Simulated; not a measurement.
Results of a calculation; reference values are marked as such.
Tc2+, configuration [Kr] 4d5. Code: a radial shooting solver on a logarithmic mesh with Libxc functionals. Model: scalar-relativistic Kohn-Sham, PBE, spin-unpolarised, spherical densities, point nucleus.

Unscreened Slater integrals over Kohn-Sham orbitals (hartree). Empty in this configuration: 5s.

\begin{tabular}{lr}
integral & value \\ \hline
F0(4d,4d) & 0.56120 \\
F2(4d,4d) & 0.27925 \\
F4(4d,4d) & 0.18167 \\
F0(4d,4p) & 0.64198 \\
F2(4d,4p) & 0.31057 \\
G1(4d,4p) & 0.38530 \\
G3(4d,4p) & 0.23439 \\
F0(4d,4s) & 0.66303 \\
G2(4d,4s) & 0.27551 \\
F0(4d,3d) & 0.76519 \\
F2(4d,3d) & 0.13431 \\
F4(4d,3d) & 0.057282 \\
G0(4d,3d) & 0.042429 \\
G2(4d,3d) & 0.047845 \\
G4(4d,3d) & 0.036037 \\
F0(4d,5s) & 0.37697 \\
G2(4d,5s) & 0.077517 \\
F0(4p,4p) & 0.76897 \\
F2(4p,4p) & 0.40402 \\
F0(4p,4s) & 0.80609 \\
G1(4p,4s) & 0.54637 \\
F0(4p,3d) & 0.99752 \\
F2(4p,3d) & 0.23012 \\
G1(4p,3d) & 0.073320 \\
G3(4p,3d) & 0.070925 \\
F0(4p,5s) & 0.39550 \\
G1(4p,5s) & 0.028983 \\
F0(4s,4s) & 0.84986 \\
F0(4s,3d) & 1.0838 \\
G2(4s,3d) & 0.088251 \\
F0(4s,5s) & 0.39985 \\
G0(4s,5s) & 0.018739 \\
F0(3d,3d) & 2.2821 \\
F2(3d,3d) & 1.1267 \\
F4(3d,3d) & 0.71642 \\
F0(3d,5s) & 0.42632 \\
G2(3d,5s) & 0.0099938 \\
F0(5s,5s) & 0.31694 \\
\end{tabular}

Derived for the open shells (J is the average intra-shell exchange parameter used in DFT+U). 4d: Racah B = F2/49 - 5 F4/441 = 0.003639 hartree, C = 35 F4/441 = 0.01442 hartree, C/B = 3.96, F4/F2 = 0.651, J = (F2 + F4)/14 = 0.03292 hartree.

Time and hardware: the run behind this took 0.15 s (wall time) on one thread (processor not recorded).
